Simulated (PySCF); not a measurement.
An equivalent PySCF input for Rn (radon, neutral), [Rn], closed-shell 1S, with scalar relativity through the core potential:

```python
from pyscf import gto, scf, dft, mp, cc
import basis_set_exchange as bse
txt = bse.get_basis("aug-cc-pV5Z-PP", elements=["Rn"], fmt="nwchem", header=False)
cut = txt.index("\nECP")
mol = gto.M(atom="Rn 0 0 0", charge=0, spin=0, symmetry="D2h",
            basis=gto.basis.parse(txt[:cut]),
            ecp={"Rn": gto.basis.parse_ecp(txt[cut:])})
mf = dft.UKS(mol, xc="B88,P86")
mf.irrep_nelec = {'Ag': (4, 4), 'B1g': (1, 1), 'B2g': (1, 1), 'B3g': (1, 1), 'B1u': (2, 2), 'B2u': (2, 2), 'B3u': (2, 2)}
mf.kernel()
```

It reaches the same state as the run whose output follows, with an energy that differs only through the grid. The run itself started from symmetry-adapted Hartree-Fock orbitals and held the occupation by maximum overlap, on a logarithmic radial grid, so the iterations belong to that start.

```
SCF conv_tol = 1e-09
number electrons alpha = 13  beta = 13
XC functionals = B88,P86
    A. D. Becke.,  Phys. Rev. A 38, 3098 (1988)
    J. P. Perdew.,  Phys. Rev. B 33, 8822 (1986)
cycle= 1 E= -288.8644400768  delta_E= -0.00825  |g|= 0.0247  |ddm|= 0.723
cycle= 2 E= -288.864480114171  delta_E= -4e-05  |g|= 0.0278  |ddm|= 0.122
cycle= 3 E= -288.864730193911  delta_E= -0.00025  |g|= 0.0016  |ddm|= 0.0595
cycle= 4 E= -288.864731855347  delta_E= -1.66e-06  |g|= 1.79e-05  |ddm|= 0.00441
cycle= 5 E= -288.864731855532  delta_E= -1.85e-10  |g|= 1.22e-06  |ddm|= 0.000111
converged SCF energy = -288.864731855532  <S^2> = 3.5527137e-15  2S+1 = 1
```

Energies and moments cover only the electrons outside the core potential. Spin-orbit coupling, which splits the p, d and f shells strongly at this Z, is absent.
